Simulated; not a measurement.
Al3+, configuration [Ne].

Calculated with a radial shooting solver on a logarithmic mesh with Libxc functionals: Dirac Kohn-Sham, BLYP, spin-unpolarised, spherical densities, finite nucleus; Fermi nuclear charge, rms radius 3.061 fm.

Energy parts (Ry):
part                       energy
total                  -481.73568
kinetic                 482.88606
electron-nucleus      -1126.40938
Hartree                 197.52503
exchange-correlation    -35.73740

Orbitals (lengths in bohr, moments of r in powers of bohr; r(max) is where P^2 peaks):
orbital  occ.  eigenvalue (Ry)   r(max)  small-component weight
1s1/2       2        -113.7700  0.07834                2.11e-03
2s1/2       2        -10.47246   0.4956                2.89e-04
2p1/2       2         -7.67854   0.4252                2.68e-04
2p3/2       4         -7.64551   0.4268                2.67e-04
3s1/2       0         -2.48737    1.810                5.13e-05

The highest occupied level is 2p3/2 at -104.02 eV. The electron density at the nucleus is 1498 e/bohr^3. For comparison, the ionisation energy in NIST's Atomic Spectra Database is 119.99 eV (measured). In exact Kohn-Sham theory the highest level is minus the ionisation energy, but local and semilocal functionals leave it too shallow, through self-interaction and a potential that decays too fast; potentials with the right tail come closer. Summed over all electrons, <r^2> = 3.684 bohr^2, which gives a Langevin (diamagnetic) susceptibility term of -2.92 x 10^-6 cm^3/mol.

Cost: the calculation behind this needed 0.08 s of wall time on one thread (processor not recorded).
